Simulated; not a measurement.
A set of 12 reactions (group exchange), with CCSD(T)/CBS values in kJ/mol:

```
                                                                     reaction      ΔE
                                                `FCBI` + `BB` → `BBCBI` + H–F  -129.4
        `C[Si](S)(Cl)Cl` + `C[CH2][InH2]` → `C[CH](C)[InH2]` + `S[SiH](Cl)Cl`    61.8
                        `C#C[O][Zn][CH3]` + `CF` → `[CH3][Zn][CH2]F` + `C#CO`   124.9
                                      `O=CCB(F)F` + `BF` → `FBB(F)F` + `CC=O`    38.6
      `[CH3][SnH]([F])[SiH2]F` + `CCl` → `[CH3][SnH]([F])[CH2]Cl` + `F[SiH3]`    27.2
                `OC(=S)[TeH]` + `C[BH][InH2]` → `[InH2][BH][TeH]` + `CC(O)=S`  -130.4
        `[SiH3][SiH2][O][SnH3]` + `C=CC` → `C=C[CH2][SnH3]` + `O[SiH2][SiH3]`    55.1
                          `CBCSC` + `FC([SiH3])Cl` → `CBC([SiH3])Cl` + `CSCF`   -28.1
                `C=C[Si](N)(N)Cl` + `FCC1CO1` → `N[Si](N)(F)Cl` + `C=CCC1CO1`  -208.7
                                `CCCC(=O)OC` + `CC#N` → `COC(=O)CC#N` + `CCC`    25.3
`BC(=C)[SiH2][SiH3]` + `[CH3][SnH3]` → `[BH2][SnH2][CH3]` + `C=C[SiH2][SiH3]`    36.1
           `[BH2][Zn][CH2]C` + `OC(F)[SiH3]` → `B[SiH2]C(O)F` + `C[CH2][ZnH]`    -4.8
```

Isolated molecules relaxed with PBE0-D4/def2-TZVP; ΔE leaves out vibrations. CBS: MP2 limit from def2 TZ/QZ plus the TZ coupled-cluster correction, frozen cores. This one scheme is used for every species. Functionals use def2-TZVPP. def2 core potentials past Kr. For I, In, Sn, Te outer-core shells are correlated without core-valence functions, which leaves a few kJ/mol of doubt a bond. Scalar relativity is left out up to krypton. Each species was taken in one conformer, which may not be the lowest.

(1) Give the mean, mean absolute and largest difference (level minus CCSD(T)/CBS, kJ/mol) for: PBE-D4, r2SCAN-D4, PBE0-D4, ωB97X-V, ωB97M-V, B2PLYP, PBE, r2SCAN, HF/def2-TZVPP, MP2/def2-TZVPP, HF/def2-QZVPP, SCS-MP2/def2-QZVPP, HF/CBS(def2), CCSD/CBS(def2). (An estimate is asked.)

The largest T1 diagnostic in the set is 0.017, for `CC(O)=S` (customary mark 0.02).

CCSD(T)/CBS is a level of theory with its own doubt, and the functionals carry their triple-zeta basis error, so these figures describe this set and don't rank the functionals.

Results:

(1) The calculation gave: 
```tsv
level	mean	mean absolute	largest
PBE-D4	1.9	8.7	16.2
r2SCAN-D4	3.2	5.0	12.9
PBE0-D4	1.4	5.6	14.3
ωB97X-V	3.2	5.0	20.6
ωB97M-V	2.7	4.6	14.6
B2PLYP	3.2	4.1	16.5
PBE	2.2	8.9	17.6
r2SCAN	3.2	5.0	14.7
HF/def2-TZVPP	6.9	9.4	37.3
MP2/def2-TZVPP	-1.2	4.4	-9.3
HF/def2-QZVPP	7.4	9.7	37.0
SCS-MP2/def2-QZVPP	1.1	3.0	6.4
HF/CBS(def2)	7.4	9.7	36.9
CCSD/CBS(def2)	0.5	1.4	4.2
```

Wall times of runs on species here (2 to 17 atoms): PBE-D4/def2-TZVPP single point (48 runs), 0.2 to 11 s each on 2 to 4 threads, plus one NVIDIA H100 GPU for 3 of the runs; wB97X-V/def2-TZVPP single point (48 runs), 0.4 to 18 s each on 2 to 4 threads, plus one NVIDIA H100 GPU for 3 of the runs; MP2/def2-QZVPP single point (36 runs), 3.1 to 57 s each on 2 to 4 threads, plus one NVIDIA H100 GPU for 6 of the runs; PBE0-D4/def2-TZVP vibrational analysis (37 runs), 1.2 s to 13 min each on 2 to 4 threads, plus one NVIDIA H100 GPU for 2 of the runs. They ran on various AMD EPYC, Arm Neoverse and Intel Xeon processors (where recorded). Some hosts and some GPUs were shared, so the times are rough. The program was a development build.
